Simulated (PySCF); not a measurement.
# Frontier orbitals and the lowest excitations

Species: (HZn-mu-OMe)2, C2H8O2Zn2 (singlet state).
Z-matrix (Å and degrees, PBE0-D3(BJ)/def2-SVP geometry), rows numbered from 1:
```
Zn
H   1  1.5419
O   1  1.9428  2  139.15
C   3  1.3944  1  130.55  2    -4.80
Zn  3  1.9420  1   99.27  2   179.62
H   5  1.5421  3  139.65  1   179.73
O   1  1.9413  2  140.12  3   177.76
C   7  1.3948  1  130.31  2     4.51
H   4  1.1049  3  111.31  1   152.04
H   4  1.1049  3  111.28  1    32.50
H   4  1.1069  3  112.09  1   -87.74
H   8  1.1050  7  111.34  1  -150.80
H   8  1.1050  7  111.32  1   -31.22
H   8  1.1070  7  112.10  1    89.00
```

The calculation used PySCF 2.14.0, density-fitted response routines, TDDFT B3LYP/def2-SVPD, vertical, gas phase, core orbitals frozen in the response.

Frontier orbitals with the atoms that hold most of them (Löwdin shares over 4%, at most four atoms; ? is withheld):

| orbital | ε (eV) | atoms |
| --- | --- | --- |
| HOMO-3 | -8.11 | O7 30%, O3 29%, C8 9%, C4 8% |
| HOMO-2 | -8.00 | O7 27%, O3 26%, C8 8%, C4 8% |
| HOMO-1 | -7.56 | ? |
| HOMO | -7.52 | ? |
| LUMO | ? | Zn1 32%, Zn5 32%, O7 9%, O3 9% |
| LUMO+1 | -0.31 | Zn5 26%, Zn1 24%, H6 10%, H2 9% |
| LUMO+2 | -0.07 | Zn1 34%, Zn5 32%, H2 10%, H6 9% |

(1) Give the leading atoms of the HOMO.

(2) Which atoms hold the HOMO-1, and with what shares?

(3) What is the LUMO energy, and the HOMO–LUMO gap?

## Answers

(1) O3 (bonded to C and 2 Zn) 35%; O7 (bonded to C and 2 Zn) 34%; C4 (bonded to O and 3 H) 8%; C8 (bonded to O and 3 H) 8%. By element: oxygen 68%, carbon 16%.

(2) H6 (bonded to Zn) 19%; H2 (bonded to Zn) 19%; Zn5 (bonded to 2 O and H) 16%; Zn1 (bonded to 2 O and H) 16%. By element: hydrogen 38% or more, zinc 32%.

(3) ε(LUMO) = -0.40 eV; the gap is 7.12 eV (0.2617 hartree).

How does S1 compare with the orbital gap of 7.12 eV?

S1 is at 6.13 eV (f = 0.0019), 0.99 eV below the gap, made of HOMO→LUMO+1 (66%), HOMO→LUMO (31%). Its leading pair isn't HOMO and LUMO; the energies of that pair differ by 7.21 eV. 

For S1 the Löwdin share of zinc is at most 16% in HOMO and 51% in LUMO+1.

Next come S2 at 6.32 eV (f 0.0041), HOMO-1→LUMO (88%), HOMO-1→LUMO+1 (11%); S3 at 6.36 eV (f 0.032), HOMO→LUMO (66%), HOMO→LUMO+1 (31%); S4 at 6.49 eV (f 0.0063), HOMO→LUMO+3 (74%), HOMO-3→LUMO+1 (14%); S5 at 6.49 eV (f 0.0001), HOMO→LUMO+2 (90%).

Time: 2.4 min (with the writing of density and orbital grids); peak memory 0.97 GiB. Hardware: Intel Xeon at 2.50 GHz, one thread, no GPU, shared host with 64 logical CPUs at a one-minute load of 57.
